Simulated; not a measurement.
Basis-set extrapolation for CH₆AlNSi (`C=[N][AlH][SiH3]`) (PBE0-D4/def2-TZVP geometry, frozen core, the Gaussian-basis code of the program). Multiplicity 1, RHF reference.

```json
{"": "HF", "def2-TZVPP": "-626.707578", "def2-QZVPP": "-626.727928"}
{"": "MP2 correlation", "def2-TZVPP": "-0.563418", "def2-QZVPP": "-0.602459"}
{"": "CCSD(T) correlation", "def2-TZVPP": "-0.637966", "def2-QZVPP": "not run"}
```

Energies in hartree. Use E(X) = E(∞) + A·exp(−7.88·√X) for Hartree–Fock and E(X) = E(∞) + B·X^(−2.97) for correlation, with X = 3 and 4, and add CCSD(T) minus MP2 of the smaller set to the MP2 limit.

Problem. What is the CCSD(T) energy at the basis-set limit?

Solution. HF limit: -626.727928 + (-0.020350) × 0.13774 = -626.73073. MP2 limit: -0.602459 + (-0.039041) × 0.74074 = -0.63138. Higher-order term: -0.637966 − (-0.563418) = -0.07455. Total: -627.43666 hartree, 239.2 kJ/mol below CCSD(T)/def2-TZVPP.

Wall-clock times of runs on this molecule (10 atoms): PBE0-D4/def2-TZVPP single point, 2.9 s; PBE0-D4/def2-TZVP relaxation, 3.9 min. They ran on 2 threads of Intel Xeon 6975P-C. The hosts were shared with other jobs. The program was a development build.
